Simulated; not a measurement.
These are frozen-core CCSD(T)/cc-pVTZ // PBE0-D3(BJ)/def2-TZVP run with values and carry that method's errors.

Input:
```yaml
crystal:
  periodic: [false, false, false]
  atoms:
    - { symbol: B, position_ang: [1.288388, -0.256697, 0.373488] }
    - { symbol: C, position_ang: [0.38347, 0.800601, 0.097898] }
    - { symbol: B, position_ang: [-0.976672, 0.907541, -0.291148] }
    - { symbol: B, position_ang: [-0.293397, -0.612396, -0.070717] }
    - { symbol: H, position_ang: [2.34085, -0.684097, 0.680361] }
    - { symbol: H, position_ang: [-1.941729, 1.517359, -0.576297] }
    - { symbol: H, position_ang: [-0.800911, -1.672309, -0.197129] }
basis:
  gaussian: { orbitals: cc-pVTZ }
correlation:
  method: ccsd_t
```

Output:

```
WARN dft: RAYON_NUM_THREADS=2 ignored (pool sized by the plan → 2); use --threads N
Functional definition: HF
926 factors; integrals over basis functions are off by at most 1.1e-3 eV
mean field evaluation 1: about -3088.7773 eV, gradient 2.9e1 eV
mean field evaluation 2: about -3088.7771 eV, gradient 2.9e1 eV
mean field evaluation 4: about -3091.5611 eV, gradient 4.0e0 eV
mean field evaluation 8: about -3091.6167 eV, gradient 3.5e-4 eV
mean field evaluation 16: about -3091.6173 eV, gradient 1.9e-1 eV
mean field -3091.61665451 eV, -113.6148164801 hartree, gradient 2.4e-6 eV, S^2 0.000000; 0 other end points of the search recorded, 0 dependent functions left out
4 core orbitals not correlated
reference -3091.61665451 eV, -113.6148164801 hartree; 8, 8 occupied and 150, 150 virtual orbitals, 926 factors
second order -12.09429792 eV of doubles, -0.00000000 eV of singles
cycle   1  -12.34595930 eV  change   -2.5e-1 eV  update   8.5e-2
cycle   2  -12.71398627 eV  change   -3.7e-1 eV  update   2.5e-2
cycle   3  -12.77390727 eV  change   -6.0e-2 eV  update   1.1e-2
cycle   4  -12.76846354 eV  change    5.4e-3 eV  update   3.0e-3
cycle   5  -12.76841805 eV  change    4.5e-5 eV  update   1.2e-3
cycle   6  -12.76823398 eV  change    1.8e-4 eV  update   3.9e-4
cycle   7  -12.76808599 eV  change    1.5e-4 eV  update   1.1e-4
cycle   8  -12.76812832 eV  change   -4.2e-5 eV  update   3.7e-5
cycle   9  -12.76812413 eV  change    4.2e-6 eV  update   9.9e-6
perturbative correction -0.70425406 eV, -0.0258808595 hartree
Total energy: -3105.08903270 eV, -114.1099172469 hartree
```

Cost: around 25 core-seconds (rough).
